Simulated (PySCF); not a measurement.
# Spinor energies of Po⁸²⁺ (polonium, charge +82)

Start: 1s2. Calculated with PySCF 2.14 in an even-tempered Gaussian basis (16 s from 34 bohr⁻², ratio 2.6; 13 p from 44 bohr⁻², ratio 2.6; 6 d from 45 bohr⁻², ratio 2.8; 3 f from 1900 bohr⁻², ratio 2.8): generalised Hartree-Fock with the X2C-1e Hamiltonian and a Gaussian nucleus; spin-orbit coupling (SO) screened by Boettger's factors.

```csv
spinor shell,electrons,"ε, screened SO (eV)",weight of nominal j (screened SO),"rms radius, screened SO (bohr)"
1s1/2,2,-105366.5,1.000,0.0174
```

| quantity | screened SO |
| --- | --- |
| E (hartree) | -7810.69513 |
| M_J | 0 |
| ⟨J²⟩ | 0.000 |
| ⟨L²⟩ | 0.000 |
| ⟨S²⟩ | 0.000 |

Breit and QED terms are absent; they matter most for the inner s and p1/2 levels.

Densities and radii are taken from the X2C orbitals without a picture-change correction, which distorts them close to the nucleus.
